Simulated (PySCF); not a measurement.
Si(Cl)2(Me)(OH) (CH₄Cl₂OSi), SMILES C[Si](O)(Cl)Cl.

Geometry optimised at PBE-D3(BJ)/def2-SVP. Other conformers were not sampled.

Two levels are set side by side: PBE/def2-TZVP (PySCF) and PBE0/def2-TZVP (PySCF). Same geometry, gas phase. Differences are taken from unrounded values.

| quantity | PBE0 |
|---|---|
| orbital gap (eV) | 9.39 |
| highest occupied level (eV) | -9.00 |
| lowest empty level (eV) | 0.39 |
| dipole moment (D) | 0.98 |
| mean polarisability (bohr³) | 62.1 |

Q: What does PBE give, and how far is it from PBE0? (The exact figures need the calculation; the answer reports its results.)

A: 
```csv
quantity,PBE,PBE minus PBE0
orbital gap (eV),6.94,-2.45
highest occupied level (eV),-7.51,1.49
lowest empty level (eV),-0.58,-0.96
dipole moment (D),0.99,0.01
mean polarisability (bohr³),64.5,2.4
```

Without exact exchange PBE keeps part of each electron's self-repulsion, which lifts occupied levels and narrows the gap. Loosely held outer electrons make PBE densities more polarisable. Differences between two approximate levels are no errors against the true value.

Rough cost on one machine, each run with all the roots and properties that it gave: PBE0 against PBE within a factor of 2.
